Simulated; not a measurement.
Results of a calculation; reference values are marked as such.
Ir, 77 electrons, occupied as [Xe] 4f14 5d7 6s2 (the NIST ground configuration). Level of theory: scalar-relativistic Kohn-Sham, HCTH/407, spin-unpolarised, spherical densities, finite nucleus; Fermi nuclear charge, rms radius 5.4032 fm (a radial shooting solver on a logarithmic mesh with Libxc functionals).

Radial electron density D(r) = 4 pi r^2 rho(r):

```
   r/bohr * D(r) (the largest magnitude, 143, reaches the edge; | marks zero)
0.0007585 | *
 0.000883 |  *
 0.001028 |   *
 0.001197 |    *
 0.001393 |     *
 0.001622 |      *
 0.001888 |        *
 0.002216 |          *
 0.002579 |            *
 0.003003 |               *
 0.003496 |                  *
  0.00407 |                     *
 0.004738 |                         *
 0.005515 |                             *
 0.006421 |                                *
 0.007475 |                                   *
 0.008702 |                                      *
  0.01013 |                                       *
  0.01179 |                                        *
  0.01373 |                                       *
  0.01598 |                                      *
  0.01861 |                                    *
  0.02166 |                                   *
  0.02542 |                                    *
  0.02959 |                                      *
  0.03445 |                                           *
  0.04011 |                                                *
  0.04669 |                                                    *
  0.05436 |                                                      *
  0.06328 |                                                    *
  0.07367 |                                               *
  0.08576 |                                           *
  0.09984 |                                          *
   0.1162 |                                             *
   0.1353 |                                                 *
   0.1575 |                                                 *
   0.1834 |                                            *
   0.2135 |                                   *
   0.2485 |                            *
   0.2916 |                          *
   0.3395 |                              *
   0.3953 |                               *
   0.4601 |                            *
   0.5357 |                      *
   0.6236 |               *
    0.726 |          *
   0.8452 |        *
   0.9839 |      *
    1.145 |     *
    1.333 |   *
    1.552 |  *
    1.807 | *
    2.104 |*
    2.449 |*
    2.851 |*
    3.346 *
    3.895 *
    4.535 *
    5.279 *
    6.146 *
    7.155 *
    8.329 *
    9.697 *
```

D(r) has 4 maxima, at r = 0.0117, 0.0539, 0.149, 0.392 bohr, and minima at 0.0225, 0.0967, 0.276 bohr, inside which lie 1.89, 11.06, 29.90 electrons.

Timing: the calculation behind this needed 0.17 s of wall time on one thread (processor not recorded).
